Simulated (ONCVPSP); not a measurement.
**PBE ONCV dataset for Be (Z = 4), scalar-relativistic all-electron reference.**

beryllium (Be), optimised norm-conserving Vanderbilt (ONCV), made with ONCVPSP 4.0.1 (PBE, scalar-relativistic). Core [He], reference 2s2. Waves: 2s: rc 1.40 bohr, ncon 4, nbas 9, qcut 4.8 1/bohr, 2 projectors, debl 3.9 Ha; p scattering state at 0.27 Ha: rc 1.40 bohr, ncon 5, nbas 9, qcut 4.8 1/bohr, 1 projector; d scattering state at 0.32 Ha: rc 1.25 bohr, ncon 4, nbas 7, qcut 8.5 1/bohr, 2 projectors, debl 0.6 Ha. Local part: polynomial inside 1.10 bohr (lpopt 5, dvloc0 6 Ha). Core correction: Teter function fitted to the true core (icmod 2), fcfact 0.45.

All-electron outer shells of the reference configuration (PBE, scalar-relativistic, ld1.x):

| shell | level (eV) | outermost node (bohr) | outermost maximum (bohr) |
| --- | --- | --- | --- |
| 1s | -106.21 | – | 0.27 |
| 2s | -5.61 | 0.59 | 2.04 |

What the tests gave:

| Property | Result |
| --- | --- |
| Cutoffs needed | 6.2 Ha and 9.3 Ha (the cutoffs (Ha) at which the residual kinetic energy of the hardest occupied pseudo-wave falls to 1 and 0.1 mHa per electron) The cutoffs count occupied waves only; projector 2 of the s channel, the hardest unoccupied one, needs 138 Ha at the loose tolerance. |
| Ghost test | no bound ghost flagged; no localised positive-energy state flagged |
| Largest excitation error | +18 meV (all-electron minus pseudo) for 2s0 2p1, out of 4 test configurations |
| rms error of d²Exc/dni dnj | 1.63 mHa without and 1.62 mHa with the model core |

Generation and tests took about 2.7 s on one core of a shared server CPU.
